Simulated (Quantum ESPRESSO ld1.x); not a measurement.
The argon ion Ar+, configuration [Ne] 3s2 3p5. All-electron calculation, Dirac Kohn-Sham, LDA (Slater exchange, Perdew-Zunger correlation), spin-unpolarised, spherical densities, point nucleus; open shells are shared between the two j in proportion to 2j + 1; speed of light set to 1370.36 atomic units (10 times the physical value, a model run). Program: ld1.x of Quantum ESPRESSO 7.5.

Normalised radial functions P(r) = r R(r) (large component), r in bohr:

| r | 3p1/2 | 3p3/2 |
|---|---|---|
| 0.00508 | 0.0014 | 0.0014 |
| 0.006458 | 0.0023 | 0.0023 |
| 0.00821 | 0.0036 | 0.0036 |
| 0.01044 | 0.0057 | 0.0057 |
| 0.01327 | 0.0091 | 0.0090 |
| 0.01687 | 0.0142 | 0.0142 |
| 0.02144 | 0.0220 | 0.0220 |
| 0.02726 | 0.0337 | 0.0337 |
| 0.03465 | 0.0511 | 0.0511 |
| 0.04405 | 0.0761 | 0.0760 |
| 0.056 | 0.1108 | 0.1107 |
| 0.07119 | 0.1570 | 0.1570 |
| 0.0905 | 0.2150 | 0.2149 |
| 0.1151 | 0.2817 | 0.2817 |
| 0.1463 | 0.3488 | 0.3488 |
| 0.1859 | 0.4007 | 0.4007 |
| 0.2364 | 0.4145 | 0.4145 |
| 0.3005 | 0.3638 | 0.3638 |
| 0.382 | 0.2279 | 0.2279 |
| 0.4856 | 0.0039 | 0.0040 |
| 0.6173 | -0.2808 | -0.2807 |
| 0.7848 | -0.5671 | -0.5670 |
| 0.9976 | -0.7785 | -0.7784 |
| 1.268 | -0.8522 | -0.8521 |
| 1.612 | -0.7744 | -0.7744 |
| 2.05 | -0.5891 | -0.5891 |
| 2.606 | -0.3706 | -0.3707 |
| 3.312 | -0.1870 | -0.1871 |
| 4.211 | -0.0723 | -0.0723 |
| 5.353 | -0.0201 | -0.0201 |

3p1/2: eigenvalue -22.218 eV, 1 radial node at r = 0.487 bohr, <r> = 1.55 bohr, 90 % of the charge inside 2.42 bohr. 3p3/2: eigenvalue -22.216 eV, 1 radial node at r = 0.487 bohr, <r> = 1.55 bohr, 90 % of the charge inside 2.42 bohr.

Run time: the run behind this took 0.6 s on one thread of Intel Xeon at 2.6 GHz. The host was shared with other jobs.
